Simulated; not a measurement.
Calculated with an electronic-structure code (gas phase, PBE0-D4/def2-TZVP geometries, no zero-point term in ΔE). CCSD(T)/CBS is the MP2 limit (def2-TZVPP, def2-QZVPP) plus CCSD(T) − MP2 in def2-TZVPP, frozen cores. Double bonds are as drawn, so ΔE can hold a change between cis and trans. Functionals use def2-TZVPP. B3LYP here is the variant with VWN-RPA as its local correlation; programs differ in this. Each species was taken in one conformer, which may not be the lowest.

Consider the redistribution: `F/C=N/[SiH](F)Cl` + `[NH2][Al]1[CH2][O]1` → `N[SiH](F)/N=C/F` + `[Cl][Al]1[CH2][O]1`.

`F/C=N/[SiH](F)Cl`:

Cartesian coordinates in Å:
```
F 1.322 0.442 2.375
C 0.437 0.139 1.432
N 0.688 0.330 0.236
Si -0.306 0.027 -1.117
F -1.761 -0.450 -0.678
Cl 0.529 -1.462 -2.212
H -0.466 -0.269 1.893
H -0.442 1.243 -1.927
```

`[NH2][Al]1[CH2][O]1`:

Z-matrix (Å, degrees):
```
C
Al 1 1.875
O 1 1.494 2 59.5
H 1 1.091 2 123.8 3 -97.9
H 1 1.091 2 123.8 3 98.0
N 2 1.751 1 170.1 3 179.9
H 6 1.007 2 124.6 1 -180.0
H 6 1.006 2 124.7 1 0.0
```

`N[SiH](F)/N=C/F`:

```xyz
10

N     1.483    0.826   -0.850
Si    0.680    0.123    0.456
F     1.001   -1.443    0.617
N    -1.005    0.337    0.170
C    -1.855   -0.559    0.180
F    -3.144   -0.291   -0.041
H     2.483    0.905   -0.912
H     1.018    1.016   -1.720
H     1.074    0.717    1.746
H    -1.733   -1.632    0.352
```

`[Cl][Al]1[CH2][O]1`:

Z-matrix (Å, degrees):
```
C
Al 1 1.870
O 1 1.500 2 59.1
H 1 1.090 2 123.5 3 -98.0
H 1 1.090 2 123.5 3 98.0
Cl 2 2.065 1 170.3 3 180.0
```

| level | ΔE (kcal/mol) |
| --- | --- |
| r2SCAN0-D4 | -9.4 |
| ωB97X-V | -9.0 |
| ωB97M-V | -9.0 |
| B3LYP | -9.0 |

(1) What does CCSD(T)/CBS give? (Estimate.)

(2) What do rigid-rotor, harmonic-oscillator terms from PBE0-D4/def2-TZVP frequencies (298.15 K, 1 bar) make of the CCSD(T)/CBS value? (Best estimate.)

Largest T1 diagnostic among the species: 0.014.

Answers

(1) Computed: -9.2 kcal/mol. The listed levels differ from it by -0.2, 0.2, 0.2, 0.2 kcal/mol.

(2) The program gave: ΔZPE = 0.0 kcal/mol, ΔH = -9.0 kcal/mol, ΔS = 8 J/(mol·K), ΔG = -9.6 kcal/mol.

From BLYP to BHLYP (50 % exact exchange), in def2-TZVPP and without D4, ΔE moves by −1.4 kcal/mol. In def2-TZVPP, CCSD(T) changes the Hartree–Fock value by +1.4 kcal/mol (the triples alone add +0.2 kcal/mol) and MP2 changes it by +1.8 kcal/mol. Leaving LDA and LC-ωPBE aside and taking each functional with its dispersion term where it has one, the values, not all of them listed here, spread over 1.5 kcal/mol, from BHLYP-D4 to PBE-D4.

CCSD(T)/CBS has its own doubt, a few kJ/mol and more with outer-core shells, so smaller differences from it don't rank the levels.

Wall times of runs on species here (6 to 10 atoms): PBE-D4/def2-TZVPP single point (4 runs), 1.3 to 2.4 s each; BHLYP-D4/def2-TZVPP single point (4 runs), 1.6 to 3.4 s each; r2SCAN0-D4/def2-TZVPP single point (4 runs), 2.4 to 5.5 s each; wB97M-V/def2-TZVPP single point (4 runs), 4.9 to 12 s each; PBE0-D4/def2-TZVP relaxation (4 runs), 23 to 51 s each; PBE0-D4/def2-TZVP vibrational analysis (4 runs), 74 s to 2.3 min each. They ran on 2 to 4 threads of various Arm Neoverse and Intel Xeon processors. The hosts were shared with other jobs. The program was a development build.
